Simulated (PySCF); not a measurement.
C3H9AlS.
Bonds: C1–C2, C2–S3, S3–Al4, Al4–C5. Hydrogens: H6, H7, H8 on C1; H9, H10 on C2; H11 on Al4; H12, H13, H14 on C5.

Method: PBE0-D3(BJ)/def2-SVP geometry optimisation, gas phase (PySCF 2.14.0); density fitting, grid level 1; the optimiser is geomeTRIC in internal coordinates, started from a GFN2-xTB structure with every atom displaced at random (about 0.01 Å).

Step 0: E = -20672.8485 eV
```
atom  x, y, z in Å  |  force x, y, z in eV/Å
C1     -2.3667   -0.1503   -0.1132   -0.789   1.880   0.356
C2     -1.6414   -0.2841    1.1875    0.598   0.219   0.267
S3     -0.1272   -1.2933    0.9663    0.793   0.345  -0.067
Al4     1.2687    0.3625    0.3897   -0.349  -0.856   0.161
C5      3.1142    0.0388   -0.1458   -0.083   0.504   0.479
H6     -3.3188    0.4253    0.0462    0.464  -0.371  -0.180
H7     -1.7673    0.4236   -0.8360    0.021  -0.032  -0.051
H8     -2.6056   -1.0936   -0.5446   -0.272  -1.177  -0.506
H9     -1.3517    0.7057    1.6067   -0.245  -0.363  -0.137
H10    -2.2338   -0.8121    1.9412   -0.146  -0.041   0.137
H11     0.5350    1.7370    0.4972   -0.075   0.453  -0.002
H12     3.6348    0.9638   -0.4351   -0.045   0.075  -0.059
H13     3.1681   -0.6513   -0.9794    0.076  -0.467  -0.451
H14     3.6846   -0.3873    0.6916    0.054  -0.169   0.055
```

Question: Estimate the geometry and energy of step 1. (The exact step hangs on the optimiser's Hessian estimate; all steps are aligned on step 0, rigid shifts and turns removed.)

Answer: E = -20672.9565 eV, largest force 0.258 eV/Å
```
atom  x, y, z in Å  |  force x, y, z in eV/Å
C1     -2.4448   -0.1432   -0.1054   -0.010  -0.252  -0.053
C2     -1.6299   -0.2896    1.1623    0.063  -0.085  -0.025
S3     -0.0416   -1.1966    0.9160   -0.062   0.078  -0.035
Al4     1.3113    0.4382    0.3803   -0.144  -0.055   0.030
C5      3.1500    0.0191   -0.1134    0.024  -0.037  -0.078
H6     -3.4124    0.3282    0.1218   -0.066   0.056  -0.008
H7     -1.9246    0.4827   -0.8452    0.018   0.013  -0.028
H8     -2.6475   -1.1261   -0.5698    0.065   0.158   0.062
H9     -1.4204    0.6954    1.6017    0.020   0.028   0.063
H10    -2.1800   -0.8768    1.9133    0.023   0.024   0.012
H11     0.6435    1.8840    0.4529    0.074   0.011  -0.019
H12     3.7117    0.9149   -0.4197    0.014   0.016  -0.019
H13     3.1819   -0.7039   -0.9499   -0.006   0.067   0.095
H14     3.6956   -0.4412    0.7272   -0.015  -0.020   0.005
```

The energy changes by -0.1080 eV. The first-order estimate −F·Δx gives -0.2264 eV and the mean of the old and new forces, exact on a quadratic surface, -0.1081 eV. The step makes an angle of 80° with the force vector and moves no atom by more than 0.188 Å.

The cost below is that of the whole optimisation. The run took 29 s wall on one thread of an Arm Neoverse V1 (shared host), and the process peaked at 0.51 GiB of memory.
